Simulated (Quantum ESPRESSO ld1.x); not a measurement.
Q: The aim is the einsteinium ion Es3+ in [Rn] 5f10. This ld1.x (Quantum ESPRESSO 7.5) run was made with `OMP_NUM_THREADS=1 ld1.x < ld1.in > ld1.out`. Can the result be used? Name any fault.

```
 &input
    zed=99.0,
    iswitch=1,
    rel=2,
    dft='BLYP',
    config='[Rn] 5f10',
    lsmall=.true.,
    tr2=1e-22,
    prefix='ld1',
    max_out_wfc=37,
    file_charge='ld1.rho',
 /
```

Output (excerpt):

```
     Program LD1 v.7.5 starts

     Message from routine scf:
     warning: convergence not achieved
     --------------------------- All-electron run ----------------------------

     dirac relativistic calculation

     atomic number is 99.00
     dft =BLYP   lsd =0 sic =0 latt =0  beta=0.20 tr2=1.0E-22
     Exchange-correlation= BLYP
                           (   1   3   1   3   0   0   0)
     mesh =2151 r(mesh) =  99.97100 a.u. xmin = -8.00 dx = 0.00800
     1 Ry =  13.60569312 eV, c = 137.03599908

     n l j   nl                  e(Ry)          e(Ha)          e(eV)
     Spin orbit split results
     1 0 0.5 1S 1( 2.00)    -10217.2210     -5108.6105   -139012.3732
     2 0 0.5 2S 1( 2.00)     -1964.9849      -982.4924    -26734.9815
     2 1 0.5 2P 1( 2.00)     -1898.1130      -949.0565    -25825.1432
     2 1 1.5 2P 1( 4.00)     -1489.5374      -744.7687    -20266.1891
     3 0 0.5 3S 1( 2.00)      -508.8378      -254.4189     -6923.0913
     3 1 0.5 3P 1( 2.00)      -478.6506      -239.3253     -6512.3727
     3 1 1.5 3P 1( 4.00)      -382.6889      -191.3444     -5206.7471
     4 0 0.5 4S 1( 2.00)      -136.5252       -68.2626     -1857.5199
     4 1 0.5 4P 1( 2.00)      -122.6786       -61.3393     -1669.1276
     4 1 1.5 4P 1( 4.00)       -96.7460       -48.3730     -1316.2960
     3 2 1.5 3D 1( 4.00)      -336.7331      -168.3666     -4581.4878
     3 2 2.5 3D 1( 6.00)      -318.1883      -159.0941     -4329.1723
     5 0 0.5 5S 1( 2.00)       -32.8798       -16.4399      -447.3529
     5 1 0.5 5P 1( 2.00)       -27.2246       -13.6123      -370.4092
     5 1 1.5 5P 1( 4.00)       -20.5585       -10.2792      -279.7120
     4 2 1.5 4D 1( 4.00)       -75.3024       -37.6512     -1024.5409
     4 2 2.5 4D 1( 6.00)       -70.6826       -35.3413      -961.6855
     6 0 0.5 6S 1( 2.00)        -6.3471        -3.1735       -86.3565
     5 2 1.5 5D 1( 4.00)       -12.3856        -6.1928      -168.5153
     5 2 2.5 5D 1( 6.00)       -11.3974        -5.6987      -155.0691
     4 3 2.5 4F 1( 6.00)       -42.4247       -21.2123      -577.2171
     4 3 3.5 4F 1( 8.00)       -41.1499       -20.5749      -559.8728
     6 1 0.5 6P 1( 2.00)        -4.6506        -2.3253       -63.2753
     6 1 1.5 6P 1( 4.00)        -3.5680        -1.7840       -48.5446
     5 3 2.5 5F 1( 6.00)        -2.5147        -1.2573       -34.2140
     5 3 3.5 5F 1( 4.00)        -2.3751        -1.1876       -32.3153
     Averaged results
     1 0     1S 1( 2.00)    -10217.2210     -5108.6105   -139012.3732
     2 0     2S 1( 2.00)     -1964.9849      -982.4924    -26734.9815
     2 1     2P 1( 6.00)     -1625.7293      -812.8646    -22119.1738
     3 0     3S 1( 2.00)      -508.8378      -254.4189     -6923.0913
     3 1     3P 1( 6.00)      -414.6761      -207.3380     -5641.9556
     4 0     4S 1( 2.00)      -136.5252       -68.2626     -1857.5199
     4 1     4P 1( 6.00)      -105.3902       -52.6951     -1433.9065
     3 2     3D 1(10.00)      -325.6062      -162.8031     -4430.0985
     5 0     5S 1( 2.00)       -32.8798       -16.4399      -447.3529
     5 1     5P 1( 6.00)       -22.7805       -11.3902      -309.9444
     4 2     4D 1(10.00)       -72.5305       -36.2652      -986.8277
     6 0     6S 1( 2.00)        -6.3471        -3.1735       -86.3565
     5 2     5D 1(10.00)       -11.7927        -5.8963      -160.4476
     4 3     4F 1(14.00)       -41.6962       -20.8481      -567.3060
     6 1     6P 1( 6.00)        -3.9289        -1.9644       -53.4548
     5 3     5F 1(10.00)        -2.4349        -1.2175       -33.1290

     final scf error:  6.7E-18 reached in 201 iterations

     Etot =  -68013.955136 Ry,  -34006.977568 Ha, -925377.001668 eV

     Ekin =   87544.879562 Ry,   43772.439781 Ha, 1191108.765808 eV
     Encl = -179331.826645 Ry,  -89665.913322 Ha,-2439933.800516 eV
     Eh   =   24875.339408 Ry,   12437.669704 Ha,  338446.234316 eV
     Exc  =   -1102.347461 Ry,    -551.173731 Ha,  -14998.201275 eV
```

A: Yes, it can be used (usable despite the warning). The line at issue: tr2=1e-22. The threshold lies below the rounding noise, so the cycle runs to its limit and warns, but the energy differs from the sound run by less than 1e-5 hartree. The sound input gives -34006.98 hartree.

Cost: of two timed runs behind this (1 unconverged or failed), the shorter lasted 1.6 s of wall time and the longer 2.8 s, on one thread of Intel Xeon at 2.6 GHz. The hosts were shared with other jobs.
